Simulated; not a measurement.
Reactions of C3H5FSi, SMILES `FC1C=C1[SiH3]`.

Isolated molecules relaxed with PBE0-D4/def2-TZVP; ΔE leaves out vibrations. CBS: MP2 limit from def2 TZ/QZ plus the TZ coupled-cluster correction, frozen cores. This one scheme is used for every species. Functionals use def2-TZVPP. B3LYP here is the variant with VWN-RPA as its local correlation; programs differ in this. def2 core potentials past Kr. For Br, In, Sb outer-core shells are correlated without core-valence functions, which leaves a few kJ/mol of doubt a bond. Scalar relativity is left out up to krypton. One conformer a species, not always the lowest. Close contacts that the SMILES don't draw, and that count in the energies: H···Al 2.00 Å in `C[SiH]([AlH2])N[SiH3]`.

```json
{"reaction": "`FC1C=C1[SiH3]` + `FC1(Br)BO1` → `FC1([SiH3])BO1` + `FC1C=C1Br`", "MP2/CBS(def2) (eV)": "0.35", "B3LYP-D4 (eV)": "0.30"}
{"reaction": "`FC1C=C1[SiH3]` + `CO[SiH](Cl)OC` → `CO[SiH](Cl)O[SiH3]` + `CC1=CC1F`", "MP2/CBS(def2) (eV)": "-1.79", "B3LYP-D4 (eV)": "-1.70"}
{"reaction": "`FC1C=C1[SiH3]` + `C[SiH](N)[AlH2]` → `C[SiH]([AlH2])N[SiH3]` + `FC1C=C1`", "MP2/CBS(def2) (eV)": "-0.55", "B3LYP-D4 (eV)": "-0.51"}
{"reaction": "`FC1C=C1[SiH3]` + `[SiH3][SbH][Cl]` → `[SiH3][Sb]([SiH3])[Cl]` + `FC1C=C1`", "MP2/CBS(def2) (eV)": "-0.25", "B3LYP-D4 (eV)": "-0.18"}
{"reaction": "`FC1C=C1[SiH3]` + `C[O][In]([NH2])[SH]` → `[NH2][In]([SH])[O][SiH3]` + `CC1=CC1F`", "MP2/CBS(def2) (eV)": "-1.85", "B3LYP-D4 (eV)": "-1.72"}
{"reaction": "`FC1C=C1[SiH3]` + `F[SiH2]SS` → `F[SiH2]S[SiH3]` + `FC1C=C1S`", "MP2/CBS(def2) (eV)": "-0.64", "B3LYP-D4 (eV)": "-0.60"}
{"reaction": "`FC1C=C1[SiH3]` + `NB(O)O` → `NB(O)O[SiH3]` + `FC1C=C1`", "MP2/CBS(def2) (eV)": "-0.70", "B3LYP-D4 (eV)": "-0.71"}
{"reaction": "`FC1C=C1[SiH3]` + `[OH][In]([Cl])[O][SiH3]` → `[SiH3][O][In]([Cl])[O][SiH3]` + `FC1C=C1`", "MP2/CBS(def2) (eV)": "-0.81", "B3LYP-D4 (eV)": "-0.79"}
{"reaction": "`FC1C=C1[SiH3]` + `C=NC=N` → `C=N/C=N/[SiH3]` + `FC1C=C1`", "MP2/CBS(def2) (eV)": "-0.20", "B3LYP-D4 (eV)": "-0.19"}
{"reaction": "`FC1C=C1[SiH3]` + `[NH2][Al]([OH])[SH]` → `[NH2][Al]([SH])[O][SiH3]` + `FC1C=C1`", "MP2/CBS(def2) (eV)": "-0.92", "B3LYP-D4 (eV)": "-0.94"}
```

(1) Give the CCSD(T)/CBS values in the same order. (Best estimate.)

Largest T1 diagnostic: 0.016, for `FC1([SiH3])BO1`.

Answers

(1) Computed: 0.34, -1.72, -0.54, -0.22, -1.78, -0.58, -0.71, -0.81, -0.16, -0.93 eV.

Wall times of runs on species here (6 to 15 atoms): PBE0-D4/def2-TZVPP single point (25 runs), 0.9 to 18 s each on 2 to 4 threads, plus one NVIDIA H100 GPU for 3 of the runs; B3LYP-D4/def2-TZVPP single point (25 runs), 1.3 to 25 s each on 2 to 4 threads, plus one NVIDIA H100 GPU for 3 of the runs; CCSD(T)/def2-TZVPP single point (25 runs), 3.8 s to 7.1 min each on 2 to 4 threads, plus one NVIDIA H100 GPU for 7 of the runs; PBE0-D4/def2-TZVP vibrational analysis (16 runs), 32 s to 8.5 min each on 2 to 4 threads. They ran on various AMD EPYC, Arm Neoverse and Intel Xeon processors (where recorded). Some hosts and some GPUs were shared, so the times are rough. The program was a development build.
